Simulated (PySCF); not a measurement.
## How methods differ on the electron affinity of Po

Po- [Xe] 4f14 5d10 6s2 6p5 (2P) → Po [Xe] 4f14 5d10 6s2 6p4 (3P), as a difference of total energies. Computed with PySCF 2.14 in aug-cc-pVQZ-DK3, with scalar relativity by spin-free X2C-1e. The calculations carry no spin-orbit coupling.

```csv
method,electron affinity (eV)
UHF,0.922
M06-L,1.956
M06,1.996
```

Spin-orbit coupling is strong in these open shells (close to jj coupling). The scalar numbers leave it out and a first-order estimate fails, so it can dominate the gap to the real levels.

In the anion the highest occupied orbital energy is positive at M06-L, M06, a self-interaction effect; the basis confines that electron, and the energy difference can still be sensible.
